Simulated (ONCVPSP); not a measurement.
**Pseudopotential generation for In (Z = 49): ONCV, PBE, scalar-relativistic.**

indium, optimised norm-conserving Vanderbilt (ONCV), made with ONCVPSP 4.0.1 (PBE, scalar-relativistic). Core [Ar] 3d10, reference 4s2 4p6 4d10 5s2 5p1. Waves: 4s+5s: rc 1.45 bohr, ncon 3, nbas 7, qcut 9.8 1/bohr, 2 projectors; 4p+5p: rc 1.75 bohr, ncon 4, nbas 8, qcut 9 1/bohr, 3 projectors, debl 0.6 Ha; 4d: rc 1.30 bohr, ncon 4, nbas 8, qcut 10.6 1/bohr, 2 projectors, debl 1.9 Ha. Local part: polynomial inside 0.90 bohr (lpopt 4, dvloc0 0 Ha). Core correction: none.

What the tests gave:

```
Cutoffs needed      : 40 Ha and 47 Ha (the cutoffs (Ha) at which the residual kinetic energy of the hardest occupied pseudo-wave falls to 1 and 0.1 mHa per electron)
Ghost test          : no bound ghost flagged; GHOST(+) flagged for s at 292.1 eV
Configuration tests : 1 of 4 tests not solved or not reliable
```

Generation and tests took about 4.3 s on one core of a shared server CPU.
